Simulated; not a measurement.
Species: Nb II. Configuration: [Kr] 4d4.

All-electron calculation, scalar-relativistic Kohn-Sham, PBEsol, spin-polarised, spherical densities, finite nucleus; open shells are filled with parallel spins first (spin-orbit coupling, left out, can overturn this in heavy ions); Fermi nuclear charge, rms radius 4.324 fm. Program: a radial shooting solver on a logarithmic mesh with Libxc functionals.

Energy parts (hartree):
total: -3817.29962
kinetic: 3929.99514
electron-nucleus: -9190.09760
Hartree: 1559.31944
exchange-correlation: -116.51661

Orbitals (lengths in bohr, moments of r in powers of bohr; r(max) is where P^2 peaks):
orbital  occ.  eigenvalue (hartree)   r(max)      <r>
1s up       1             -690.9576  0.02350  0.03611
1s down     1             -690.9581  0.02350  0.03611
2s up       1             -96.84565   0.1333   0.1581
2s down     1             -96.83353   0.1333   0.1581
2p up       3             -86.51756   0.1065   0.1378
2p down     3             -86.50858   0.1065   0.1378
3s up       1             -16.33229   0.3958   0.4436
3s down     1             -16.32530   0.3958   0.4436
3p up       3             -12.95747   0.3895   0.4461
3p down     3             -12.94969   0.3895   0.4461
3d up       5              -7.43662   0.3343   0.4332
3d down     5              -7.42490   0.3344   0.4331
4s up       1              -2.39952    1.034    1.164
4s down     1              -2.32736    1.029    1.155
4p up       3              -1.52899    1.128    1.310
4p down     3              -1.44609    1.120    1.297
4d up       4              -0.37304    1.506    2.030
4d down     0              -0.27488    1.480    2.068
5s up       0              -0.36592    2.859    3.297
5p up       0              -0.22076    3.566    4.204

The highest occupied level is 4d up at -10.151 eV. For comparison, the ionisation energy in NIST's Atomic Spectra Database is 14.320 eV (semi-empirical). In exact Kohn-Sham theory the highest level is minus the ionisation energy, but local and semilocal functionals leave it too shallow, through self-interaction and a potential that decays too fast; potentials with the right tail come closer. Summed over all electrons, <r^2> = 39.15 bohr^2, which gives a Langevin (diamagnetic) susceptibility term of -31 x 10^-6 cm^3/mol. The spin density at the nucleus is -2.822 e/bohr^3 (1s -0.014, 2s -0.556, 3s 0.274, 4s -2.527).

The run behind this took 0.21 s on one thread (processor not recorded).
